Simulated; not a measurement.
Cd, 48 electrons, occupied as [Ar] 3d10 4s2 4p5.75 4d10 5s2 5d0.25 (fractional occupations, a model configuration). All-electron calculation, Dirac Kohn-Sham, PBE, spin-unpolarised, spherical densities, point nucleus; open shells are shared between the two j in proportion to 2j + 1. Program: a radial shooting solver on a logarithmic mesh with Libxc functionals.

X-ray form factor f0, the Fourier transform of the density (f0(0) = 48):

sin(theta)/lambda (1/angstrom),f0 (electrons)
0.05,46.904
0.1,44.708
0.15,41.845
0.2,38.823
0.25,35.895
0.3,33.165
0.4,28.463
0.5,24.823
0.6,22.102
0.8,18.403
1,15.677
1.25,12.662
1.5,10.102
2,6.883

The calculation behind this took 0.46 s on one thread (processor not recorded).
